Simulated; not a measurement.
Reactions of Br2Cl2Zr (`[Cl][Zr]([Cl])([Br])[Br]`).

Calculated with an electronic-structure code (gas phase, PBE0-D4/def2-TZVP geometries, no zero-point term in ΔE). CCSD(T)/CBS adds triple-zeta CCSD(T) − MP2 to the extrapolated MP2 energy (def2 sets, frozen cores). DFT in def2-TZVPP. Elements past krypton have def2 core potentials. For Br, Cd, Zr outer-core shells are correlated without core-valence functions, which leaves a few kJ/mol of doubt a bond. Scalar relativity is left out up to krypton.

| reaction | CCSD(T)/CBS(def2) (kcal/mol) |
| --- | --- |
| `[Cl][Zr]([Cl])([Br])[Br]` + `BrC1CO1` → `[Cl][Zr]([Br])([Br])[Br]` + `ClC1CO1` | 0.1 |
| `[Cl][Zr]([Cl])([Br])[Br]` + `F[Si](F)(Cl)Br` → `[F][Zr]([Cl])([Cl])[Br]` + `F[Si](Cl)(Br)Br` | 11.4 |
| `[Cl][Zr]([Cl])([Br])[Br]` + `[CH3][Cd][Cl]` → `[Cl][Zr]([Cl])([Cl])[Br]` + `[CH3][Cd][Br]` | ? |
| `[Cl][Zr]([Cl])([Br])[Br]` + `FC(Cl)(Br)Br` → `[Cl][Zr]([Br])([Br])[Br]` + `FC(Cl)(Cl)Br` | -0.3 |

Question: Fill in the missing values. (Best estimate.)

Answer: the program gave: `[Cl][Zr]([Cl])([Br])[Br]` + `[CH3][Cd][Cl]` → `[Cl][Zr]([Cl])([Cl])[Br]` + `[CH3][Cd][Br]`: -4.5 kcal/mol.

Largest T1 diagnostic: 0.015, for `[F][Zr]([Cl])([Cl])[Br]`.

Wall times of runs on species here (5 to 7 atoms): PBE0-D4/def2-TZVPP single point (12 runs), 0.9 to 12 s each; PBE0-D4/def2-TZVP vibrational analysis (11 runs), 12 s to 2 min each. They ran on 2 to 8 threads of various AMD EPYC, Arm Neoverse and Intel Xeon processors (where recorded). Some hosts were shared with other jobs. The program was a development build.
